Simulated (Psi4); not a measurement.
Input for Psi4:
```
memory 2 GB

molecule mol {
0 2
Br    0.000000    0.000000    0.000000
}

set {
  basis 6-31g**
  reference uks
}

energy('m06-2x')
print_variables()
```

Q: Predict the number of basis functions from M06-2X/6-31G** (Psi4).

A: 35 (with Cartesian d functions, Psi4's default for this basis)

Q: What is the computed <S^2> (M06-2X/6-31G**)?

A: 0.753

The <S^2> belongs to the state on which the SCF converged, which isn't shown to be the lowest.
